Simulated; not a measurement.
All-electron atom: U24+ in [Xe] 4f14.

Calculated with a radial shooting solver on a logarithmic mesh with Libxc functionals: Dirac Kohn-Sham, BLYP, spin-unpolarised, spherical densities, finite nucleus; Fermi nuclear charge, rms radius 5.8571 fm.

Energy parts (eV):
| part | energy |
|---|---|
| total | -757809.95 |
| kinetic | 927911.72 |
| electron-nucleus | -1914846.01 |
| Hartree | 241562.62 |
| exchange-correlation | -12438.29 |

Orbitals (lengths in bohr, moments of r in powers of bohr; r(max) is where P^2 peaks):
orbital,occ.,eigenvalue (eV),<r^4>,<r^2>,r(max),<r>,small-component weight
1s1/2,2,-116249.1,1.964e-07,0.0002621,0.008131,0.01366,1.27e-01
2s1/2,2,-22194.52,0.00002662,0.003859,0.04857,0.05654,3.00e-02
2p1/2,2,-21447.32,0.00001519,0.002656,0.03464,0.04576,3.02e-02
2p3/2,4,-17618.77,0.00002868,0.003819,0.04357,0.05598,2.55e-02
3s1/2,2,-6032.998,0.0009439,0.02493,0.1370,0.1471,1.03e-02
3p1/2,2,-5688.514,0.0007986,0.02236,0.1267,0.1381,1.03e-02
3p3/2,4,-4804.787,0.001268,0.02847,0.1445,0.1565,8.91e-03
3d3/2,4,-4251.431,0.0008013,0.02134,0.1111,0.1349,8.81e-03
3d5/2,6,-4071.781,0.0009148,0.02296,0.1158,0.1403,8.46e-03
4s1/2,2,-1953.773,0.01885,0.1148,0.3044,0.3188,3.77e-03
4p1/2,2,-1797.299,0.01909,0.1142,0.3000,0.3167,3.68e-03
4p3/2,4,-1564.267,0.02882,0.1409,0.3341,0.3524,3.16e-03
4d3/2,4,-1312.698,0.02974,0.1394,0.3214,0.3480,2.95e-03
4d5/2,6,-1269.415,0.03325,0.1477,0.3312,0.3585,2.83e-03
4f5/2,6,-938.8734,0.03305,0.1381,0.2805,0.3444,2.50e-03
4f7/2,8,-927.3677,0.03478,0.1419,0.2847,0.3494,2.45e-03
5s1/2,2,-833.7671,0.2732,0.4475,0.6177,0.6337,1.37e-03
5p1/2,2,-769.1492,0.3075,0.4725,0.6310,0.6502,1.30e-03
5p3/2,4,-702.9785,0.4281,0.5592,0.6913,0.7078,1.16e-03
5d3/2,0,-602.1368,0.5504,0.6279,0.7241,0.7476,1.03e-03
5d5/2,0,-590.2760,0.5972,0.6547,0.7410,0.7635,9.98e-04
6s1/2,0,-466.0972,2.373,1.340,1.116,1.099,6.52e-04

The highest occupied level is 5p3/2 at -702.98 eV. The density falls to 0.001 e/bohr^3 at r = 1.58 bohr. Summed over all electrons, <r^2> = 8.967 bohr^2, which gives a Langevin (diamagnetic) susceptibility term of -7.1 x 10^-6 cm^3/mol.

Timing: the run behind this took 0.14 s of wall time on one thread (processor not recorded).
